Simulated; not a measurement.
`C=C[Si](O)([SiH3])[SiH3]` + NH₃ → `C=C[Si](N)(O)[SiH3]` + SiH₄  (cleavage of the Si–Si bond)

Program: an electronic-structure code. Geometries: PBE0-D4/def2-TZVP. ΔE: electronic, gas phase. CBS: MP2 limit from def2 TZ/QZ plus the TZ coupled-cluster correction, frozen cores. This one scheme is used for every species. Each species was taken in one conformer, which may not be the lowest.

| species | HF/def2-QZVPP energy (Eh) |
| --- | --- |
| `C=C[Si](O)([SiH3])[SiH3]` | -1023.37067 |
| NH₃ | -56.22439 |
| `C=C[Si](N)(O)[SiH3]` | -788.36156 |
| SiH₄ | -291.26782 |

Problem. Work out ΔE.

Solution. ΔE = (-788.36156) + (-291.26782) − (-1023.37067) − (-56.22439) = -0.03432 Eh = -90.1 kJ/mol. CCSD(T)/CBS gives -67.9 kJ/mol.

Largest T1 diagnostic among the species: 0.013.

From PBE to PBE0 (25 % exact exchange), in def2-TZVPP and without D4, ΔE moves by −6.8 kJ/mol. In def2-TZVPP, CCSD(T) changes the Hartree–Fock value by +19.9 kJ/mol (the triples alone add +3.1 kJ/mol) and MP2 changes it by +14.6 kJ/mol.

Wall times of runs on species here: PBE0-D4/def2-TZVP relaxation (4 runs), 2 to 34 s each. They ran on 2 threads of AMD EPYC 7R13 (where recorded), plus one NVIDIA H100 GPU for 2 of the runs. Some shared hosts and GPUs; development build.
